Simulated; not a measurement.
Ionisation ladder of einsteinium, from Es44+ to Es65+. Each ion is in the ground configuration listed by NIST, and IE = E(next ion) - E(this ion). Method: Dirac Kohn-Sham, relativistic LDA (MacDonald-Vosko exchange, VWN5 correlation), spin-unpolarised, spherical densities, finite nucleus; open shells fill j = l - 1/2 first; Fermi nuclear charge, rms radius 5.85 fm (estimated from 0.836 A^(1/3) + 0.57 fm); computed with a radial shooting solver on a logarithmic mesh with Libxc functionals.

species      configuration  E (hartree)  IE, Delta-SCF (eV)  IE, NIST (eV)    kind  error (eV)
Es44+        [Kr] 4d10 4f9  -32715.3525              2202.7           2130  theory       +72.7
Es45+        [Kr] 4d10 4f8  -32634.4044              2281.5           2220  theory       +61.5
Es46+        [Kr] 4d10 4f7  -32550.5596              2361.4           2300  theory       +61.4
Es47+        [Kr] 4d10 4f6  -32463.7808              2465.3           2410  theory       +55.3
Es48+        [Kr] 4d10 4f5  -32373.1821              2548.1           2490  theory       +58.1
Es49+        [Kr] 4d10 4f4  -32279.5396              2632.0           2580  theory       +52.0
Es50+        [Kr] 4d10 4f3  -32182.8158              2716.9           2680  theory       +36.9
Es51+        [Kr] 4d10 4f2  -32082.9733              2802.7           2760  theory       +42.7
Es52+        [Kr] 4d10 4f1  -31979.9752              2889.6           2850  theory       +39.6
Es53+            [Kr] 4d10  -31873.7848              3292.5           3294  theory        -1.5
Es54+             [Kr] 4d9  -31752.7880              3372.2           3370  theory        +2.2
Es55+             [Kr] 4d8  -31628.8632              3452.4           3449  theory        +3.4
Es56+             [Kr] 4d7  -31501.9892              3533.2           3535  theory        -1.8
Es57+             [Kr] 4d6  -31372.1450              3614.6           3616  theory        -1.4
Es58+             [Kr] 4d5  -31239.3102              3696.6           3694  theory        +2.6
Es59+             [Kr] 4d4  -31103.4642              3867.5           3866  theory        +1.5
Es60+             [Kr] 4d3  -30961.3363              3952.7           3947  theory        +5.7
Es61+             [Kr] 4d2  -30816.0771              4038.5           4038  theory        +0.5
Es62+             [Kr] 4d1  -30667.6664              4124.7           4120  theory        +4.7
Es63+                 [Kr]  -30516.0847              4456.7           4456  theory        +0.7
Es64+    [Ar] 3d10 4s2 4p5  -30352.3054              4539.2           4537  theory        +2.2
Es65+    [Ar] 3d10 4s2 4p4  -30185.4932              4621.9           4620  theory        +1.9

Reference values: NIST Atomic Spectra Database (exp. = measured, semi-emp. = semi-empirical, theory = theoretical value adopted there). The ionisation energy per charge of the ion left behind rises most, in proportion, at Es53+ ([Kr] 4d10), from 54.521 to 60.972 eV. Spin polarisation and multiplet splitting are left out, so open shells lie too high by an amount that depends on their filling.

Beside tabulated values, note that spin-unpolarised runs miss the spin-polarisation part of the exchange energy of open shells.

Timing: 23 timed runs behind this took 0.09 to 0.13 s of wall time each (median 0.11 s), on one thread (processor not recorded).
